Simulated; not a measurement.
Frontier orbitals of CH$_{3}$FSSn, SMILES `C[S][Sn][F]`.

Charge 0, multiplicity 1. Correlated methods include outer-core shells of Sn, which these sets cover unevenly. Sn takes the def2 core potential. All single points use the PBE0-D4/def2-TZVP geometry. It is one conformer, not always the lowest. Basis def2-TZVPP.

Orbital energies of one run (eV). Highest occupied ones, from the top: -6.23, -6.34, -8.07, -8.76, -9.03, -9.62, -10.54, -10.66, -12.07, -15.54, -19.17, -25.29, -25.75, -25.85. Empty: -3.28, -1.87, -0.86, 0.42, 1.22, 1.91.

Task: Which functional gave them?
A. HSE06 (plane-wave form)
B. BHLYP
C. LDA (SPW92)
D. LC-ωPBE

Result: C. HOMO energies: LDA (SPW92) -6.23, BHLYP -8.12, LC-ωPBE -9.63, HSE06 -6.78 eV.

LC-ωPBE has ω = 0.4 bohr⁻¹.

Wall-clock times of runs on this molecule (7 atoms): PBE0-D4/def2-TZVPP single point, 3.9 s; PBE0-D4/def2-TZVP relaxation, 37 s; PBE0-D4/def2-TZVP vibrational analysis, 2.3 min. They ran on 2 threads (processor not recorded). The program was a development build.
